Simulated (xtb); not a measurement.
xtb input (GFN2-xTB):

```bash
xtb mol.xyz --gfn 2 --ohess tight --chrg 0 --uhf 2
```
mol.xyz:
```
2

I      1.30701393    -0.03784979    -0.01383441
I     -1.33761371     0.03639334     0.02839382
```

Output:

```
           -------------------------------------------------
          |                Calculation Setup                |
           -------------------------------------------------

           -------------------------------------------------
          |                 G F N 2 - x T B                 |
           -------------------------------------------------

        Reference                      10.1021/acs.jctc.8b01176
      * Hamiltonian:
        H0-scaling (s, p, d)           1.850000    2.230000    2.230000
        zeta-weighting                 0.500000
      * Dispersion:
        s8                             2.700000
        a1                             0.520000
        a2                             5.000000
        s9                             5.000000
      * Repulsion:
        kExp                           1.500000    1.000000
        rExp                           1.000000
      * Coulomb:
        alpha                          2.000000
        third order                    shell-resolved
        anisotropic                    true
        a3                             3.000000
        a5                             4.000000
        cn-shift                       1.200000
        cn-exp                         4.000000
        max-rad                        5.000000

          ...................................................
          :                      SETUP                      :
          :.................................................:
          :  # basis functions                  20          :
          :  # atomic orbitals                  18          :
          :  # shells                            6          :
          :  # electrons                        14          :
          :  max. iterations                   250          :
          :  Hamiltonian                  GFN2-xTB          :
          :  restarted?                      false          :
          :  GBSA solvation                  false          :
          :  PC potential                    false          :
          :  electronic temp.          300.0000000     K    :
          :  accuracy                    1.0000000          :
          :  -> integral cutoff          0.2500000E+02      :
          :  -> integral neglect         0.1000000E-07      :
          :  -> SCF convergence          0.1000000E-05 Eh   :
          :  -> wf. convergence          0.1000000E-03 e    :
          :  Broyden damping             0.4000000          :
          :  net charge                          0          :
          :  unpaired electrons                  2          :
          ...................................................

 iter      E             dE          RMSdq      gap      omega  full diag
   1     -7.5547344 -0.755473E+01  0.117E+01    7.64       0.0  T
   2     -7.5559883 -0.125392E-02  0.691E+00    7.79       1.0  T
   3     -7.5570075 -0.101916E-02  0.204E+00    8.00       1.0  T
   4     -7.5571569 -0.149440E-03  0.171E-01    8.07       1.0  T
   5     -7.5571570 -0.632265E-07  0.685E-02    8.07       1.0  T
   6     -7.5571570 -0.240948E-07  0.503E-04    8.07     140.7  T
[...]

 ---------------------------------------------------------------------------
     #   Z sym  total        # sym  WBO       # sym  WBO       # sym  WBO
Molecule has the following symmetry elements: (i) (Cinf) (C2) 2*(sigma)
It seems to be the Dinfh point group
 ---------------------------------------------------------------------------
     1  53 I    0.848 --     2 I    0.848
     2  53 I    0.848 --     1 I    0.848
 ---------------------------------------------------------------------------

Topologies differ in total number of bonds
Writing topology from bond orders to xtbtopo.mol

molecular dipole:
                 x           y           z       tot (Debye)
 q only:        0.000      -0.000      -0.000
   full:        0.000      -0.000      -0.000       0.000
molecular quadrupole (traceless):
                xx          xy          yy          xz          yz          zz
 q only:       -0.000      -0.000       0.000       0.000      -0.000       0.000
  q+dip:       -3.319       0.140       1.658       0.080      -0.002       1.661
   full:       -2.590       0.109       1.294       0.062      -0.002       1.296

           -------------------------------------------------
          |                Geometry Summary                 |
           -------------------------------------------------

      molecular mass/u    :      253.8089438
   center of mass at/Å    :       -0.0152999      -0.0007281       0.0072798
  moments of inertia/u·Å² :       -0.1162427E-12   0.6370055E+03   0.6370055E+03
rotational constants/cm⁻¹ :       -0.1450210E+15   0.2646387E-01   0.2646387E-01

           -------------------------------------------------
          |               Frequency Printout                |
           -------------------------------------------------
 vibrational frequencies (cm⁻¹)
eigval :        0.00     0.00     0.00     0.00     0.00   119.99
 reduced masses (amu)
   1:126.90   2:126.90   3:126.90   4:126.90   5:126.90   6:126.90
 IR intensities (km·mol⁻¹)
   1:  0.00   2:  0.00   3:  0.00   4:  0.00   5:  0.00   6:  0.00
 Raman intensities (Ä⁴*amu⁻¹)
   1:  0.00   2:  0.00   3:  0.00   4:  0.00   5:  0.00   6:  0.00
 output can be read by thermo (or use thermo option).
 writing <g98.out> molden fake output.
 recommended (thermochemical) frequency scaling factor: 1.0
           -------------------------------------------------
          |             Thermodynamic Functions             |
           -------------------------------------------------

din symmetry found (for desy threshold:  0.10E+00) used in thermo

          ...................................................
          :                      SETUP                      :
          :.................................................:
          :  # frequencies                           1      :
          :  # imaginary freq.                       0      :
          :  linear?                              true      :
          :  only rotor calc.                    false      :
          :  symmetry                              din      :
          :  rotational number                       2      :
          :  scaling factor                  1.0000000      :
          :  rotor cutoff                   50.0000000 cm⁻¹ :
          :  imag. cutoff                  -20.0000000 cm⁻¹ :
          :.................................................:

    mode    ω/cm⁻¹     T·S(HO)/kcal·mol⁻¹    T·S(FR)/kcal·mol⁻¹   T·S(vib)
   ------------------------------------------------------------------------
       1    119.99    -0.92444 ( 97.07%)    -0.79713 (  2.93%)    -0.92071
   ------------------------------------------------------------------------

   temp. (K)  partition function   enthalpy   heat capacity  entropy
                                   cal/mol     cal/K/mol   cal/K/mol   J/K/mol
 298.15  VIB   2.28                  437.429      1.905      3.088
         ROT  0.392E+04              592.502      1.987     18.427
         INT  0.891E+04             1029.930      3.892     21.515
         TR   0.391E+28             1481.254      4.968     42.475
         TOT                        2511.1842     8.8606    63.9904   267.7357

       T/K    H(0)-H(T)+PV         H(T)/Eh          T*S/Eh         G(T)/Eh
   ------------------------------------------------------------------------
Note: The following floating-point exceptions are signalling: IEEE_DENORMAL
normal termination of xtb
    298.15    0.400183E-02    0.427518E-02    0.304039E-01   -0.261287E-01
   ------------------------------------------------------------------------

         :::::::::::::::::::::::::::::::::::::::::::::::::::::
         ::                  THERMODYNAMIC                  ::
         :::::::::::::::::::::::::::::::::::::::::::::::::::::
         :: total free energy          -7.607573426026 Eh   ::
         ::.................................................::
         :: total energy               -7.581444716764 Eh   ::
         :: zero point energy           0.000273350080 Eh   ::
         :: G(RRHO) w/o ZPVE           -0.026402059342 Eh   ::
         :: G(RRHO) contrib.           -0.026128709262 Eh   ::
         :::::::::::::::::::::::::::::::::::::::::::::::::::::

optimized geometry written to: xtbopt.xyz

           -------------------------------------------------
          | TOTAL ENERGY               -7.581444716764 Eh   |
          | TOTAL ENTHALPY             -7.577169539944 Eh   |
          | TOTAL FREE ENERGY          -7.607573426026 Eh   |
          | GRADIENT NORM               0.000006032717 Eh/α |
          | HOMO-LUMO GAP              10.130210027905 eV   |
           -------------------------------------------------

------------------------------------------------------------------------
------------------------------------------------------------------------
 total:
 SCF:
 ANC optimizer:
 analytical hessian:
```
